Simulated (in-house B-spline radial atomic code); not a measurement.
**Ionising the thorium ion Th⁵⁺ with different functionals**

Computed with an all-electron radial atomic-structure program (B-spline basis): scalar-relativistic (spin-free X2C) Hamiltonian, Fermi nucleus of rms radius 5.7848 fm, spin-polarised at highest spin, spherical fractional occupations for the functionals, and exact exchange of hybrids averaged over the configuration. The ionisation energy is the difference of two self-consistent energies, [Xe] 4f14 5d10 6s2 6p5 → [Xe] 4f14 5d10 6s2 6p4, without Breit or QED terms; ε is the level of the shell that loses the electron (its least bound occupied spin orbital). There is no spin-orbit coupling in this Hamiltonian.

| method | rung | ΔSCF (eV) | -ε(6p) (eV) |
| --- | --- | --- | --- |
| PBE0 | global hybrid | 72.75 | 68.43 |
| B3LYP | global hybrid | 72.83 | 68.13 |
| TPSSh | global hybrid | 72.70 | 67.48 |
| M06-2X | global hybrid | 72.81 | 70.77 |
| BHandHLYP | global hybrid | 72.65 | 69.86 |
| r2SCAN0 | global hybrid | 72.78 | 68.59 |
| B97-1 | global hybrid | 72.69 | 68.09 |
| HSE06 | range-separated hybrid | 72.71 | 67.95 |
| wB97X | range-separated hybrid | 72.60 | 70.82 |
| CAM-B3LYP | range-separated hybrid | 72.83 | 69.94 |
| LC-wPBE | range-separated hybrid | 72.77 | 71.45 |

(1) Among the functionals, which spreads more, the ΔSCF values or the orbital energies?

(2) How do they compare with the NIST value?

Answers

(1) The orbital energies: ΔSCF values span about 0.23 eV and the orbital energies 3.97 eV; here energy differences depend much less on the functional than eigenvalues do.

(2) NIST lists 69 eV ± 2 (tabulated theory, ground level to ground level). Errors run from +3.50 to +3.73 eV; all lie within about twice that uncertainty, so the table can't rank the methods.

Time and hardware: 11 timed runs behind this took 1.1 to 9.3 s of wall time each (median 1.5 s), on one thread (processor not recorded).
